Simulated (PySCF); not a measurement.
Removing an electron from `CCB(C)O`

C3H9BO.
Z-matrix (Å and degrees, PBE0-D3(BJ)/def2-SVP geometry), rows numbered from 1:
```
C 
C   1  1.5317
B   2  1.5803  1  112.43
C   3  1.5808  2  121.94  1   -69.69
O   3  1.3611  2  116.82  1   110.84
H   1  1.1017  2  111.89  3  -179.05
H   1  1.1018  2  111.81  3    60.82
H   1  1.1020  2  111.54  3   -59.17
H   2  1.1054  1  108.89  3  -120.81
H   2  1.1022  1  109.97  3   122.55
H   4  1.1056  3  108.21  2   -78.73
H   4  1.1013  3  112.16  2    37.67
H   4  1.1019  3  114.69  2   161.77
H   5  0.9628  3  112.70  2  -178.61
```

Level: CAM-B3LYP/def2-SVPD (PySCF). Frontier orbitals with their largest atomic shares (Löwdin; up to four atoms above 4 %):

| orbital | ε (eV) | main atoms |
| --- | --- | --- |
| HOMO−3 | -11.34 | O5 40 %, C1 16 %, C2 16 %, B3 8 % |
| HOMO−2 | -11.19 | O5 27 %, C4 15 %, C1 13 %, C2 11 % |
| HOMO−1 | -10.74 | C2 27 %, C1 21 %, H9 13 %, H8 10 % |
| HOMO | -9.54 | ? |
| LUMO | 0.71 | B3 44 %, O5 16 %, H14 10 %, C4 8 % |
| LUMO+1 | 1.48 | B3 21 %, O5 18 %, C1 15 %, C2 8 % |
| LUMO+2 | 2.06 | O5 23 %, B3 13 %, H12 11 %, C4 11 % |

Task: What vertical ionisation energy does ΔSCF give, and how far is −ε(HOMO) from it?

Result: ΔSCF: 10.41 eV (1005 kJ/mol; threshold wavelength 119 nm); ⟨S²⟩ of the doublet left behind is 0.754, against 0.75 for a pure doublet. −ε(HOMO) is 9.54 eV, 0.87 eV below it. In exact Kohn–Sham theory the two would be equal; CAM-B3LYP (range-separated hybrid) falls short of its own ΔSCF value by 8 %.

Task: On which atoms does the HOMO lie?

Result: C2 (sp3 carbon bound to boron) 26 %, B3 (three-coordinate boron) 22 %, C4 (sp3 carbon bound to boron) 15 %, O5 (boron-bound oxygen) 11 %, so no atom holds as much as 40 %. The HOMO−1 lies 1.20 eV lower.

Task: With α = 56.2 au, estimate the like-pair dispersion coefficient by London's formula C6 = (3/4)α²I.

Result: I = 0.3826 Eh, so C6 ≈ 906 au, a rough estimate.

Task: What kinetic energy would electrons from this vertical process carry with He II light (40.814 eV)?

Result: 40.81 − 10.41 = 30.40 eV.

Task: How many of the 10 lowest singlet excitations (vertical TDDFT, same level) lie below the ionisation energy?

Result: All 10; they run from 6.93 to 9.16 eV.

Task: Shift the occupied levels rigidly so that −ε(HOMO) equals the ΔSCF value. What binding energies result?

Result: The shift is +0.87 eV: HOMO 10.41, HOMO−1 11.61, HOMO−2 12.06, HOMO−3 12.21 eV. A rigid shift is only a rough guide to the deeper ionisations.

Geometry: PBE0-D3(BJ)/def2-SVP, one conformer, isolated molecule.

The TDDFT CAM-B3LYP/def2-SVPD run behind this (14 atoms in its input) took 61 s (wall time) on one thread of Arm Neoverse V2, with a peak memory of 0.92 GiB. The host was shared with other jobs, which can slow a run.
